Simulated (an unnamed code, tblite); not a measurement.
Cost and result up the ladder for (NaF)3 ring (Na₃F₃) (6 atoms). Total charge 0; singlet. Geometry: PBE-D4/def2-SVP.

```xyz
6

Na   -0.6353   -0.1216    1.8996
F    -2.0064    0.2264    0.4344
Na   -1.3142    0.3411   -1.4776
F     0.6539    0.1253   -1.9553
Na    1.9494   -0.2196   -0.4220
F     1.3526   -0.3516    1.5208
```

The unnamed code on 4 threads of Arm Neoverse V1 on a shared host; xTB runs through tblite on one thread. Times are rough, summed over both states, and most runs start from the orbitals of an earlier one. PBE0-D4/def2-TZVP serves as the yardstick here, not as an exact answer. The other state is a triplet.

The xTB rows come from tblite. HOMO above LUMO, or a gap near zero within one spin, warns that the state may not be the lowest or that an electron is smeared out.

xTB has no spin-polarisation term.

```json
{"level": "PBE-D4/def2-TZVP (with forces)", "functions": "189", "vertical triplet (eV)": "5.61", "difference from PBE0-D4/def2-TZVP (eV)": "-1.02", "remarks": "gap within one spin near zero (triplet)"}
{"level": "GFN2-xTB", "functions": "24", "vertical triplet (eV)": "4.21", "difference from PBE0-D4/def2-TZVP (eV)": "-2.42", "remarks": "–"}
{"level": "PBE0-D4/def2-TZVP", "functions": "189", "vertical triplet (eV)": "6.63", "difference from PBE0-D4/def2-TZVP (eV)": "0.00", "remarks": "–"}
{"level": "GFN1-xTB", "functions": "24", "vertical triplet (eV)": "5.03", "difference from PBE0-D4/def2-TZVP (eV)": "-1.60", "remarks": "–"}
```

(1) Estimate how long each takes.

Answers

(1) PBE-D4/def2-TZVP (with forces) 14 s; PBE0-D4/def2-TZVP 32 s. On shared hardware such times vary by a factor of up to 3.

Wall times with 6 atoms in the input: PBE-D4/def2-TZVP single point in the unnamed code (2 runs), 2.2 to 12 s each on 4 threads; PBE0-D4/def2-TZVP single point in the unnamed code (2 runs), 4.8 to 28 s each on 4 threads. They ran on Arm Neoverse V1. The machines were shared with other jobs. The unnamed code was a development build.
